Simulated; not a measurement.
Task: The mean radii <r> (bohr) of the occupied orbitals of an atom or ion are listed with their occupations. Calculated with a radial shooting solver on a logarithmic mesh with Libxc functionals: non-relativistic Kohn-Sham, PBE, spin-polarised, spherical densities, point nucleus.

orbital  occ.      <r>
1s up       1  0.01527
1s down     1  0.01527
2s up       1  0.06372
2s down     1  0.06372
2p up       3  0.05368
2p down     3  0.05368
3s up       1   0.1577
3s down     1   0.1577
3p up       3   0.1493
3p down     3   0.1493
3d up       5   0.1290
3d down     5   0.1289
4s up       1   0.3321
4s down     1   0.3321
4p up       3   0.3303
4p down     3   0.3303
4d up       5   0.3238
4d down     5   0.3238
4f up       7   0.3056
4f down     7   0.3055
5s up       1   0.6721
5s down     1   0.6713
5p up       3   0.6959
5p down     3   0.6951
5d up       5   0.7593
5d down     5   0.7586
6s up       1    1.501
6s down     1    1.513
6p up       3    1.675
6p down     3    1.690
5f up       7    1.012
5f down     3    1.023
7s up       1    3.618

Name the element and its charge. Open shells, if any, are filled with parallel spins first.

Result: Z = 99, einsteinium, charge +2: Es2+ in [Rn] 5f10 7s1. The 1s radius gives Z: for a bare nucleus <r> = 1.5/Z, 0.01515 bohr for Z = 99, and screening makes it slightly larger (0.01527 here). The occupations add up to 97, and the charge is Z minus that.

Cost: the run behind this took 0.29 s of wall time on one thread (processor not recorded).
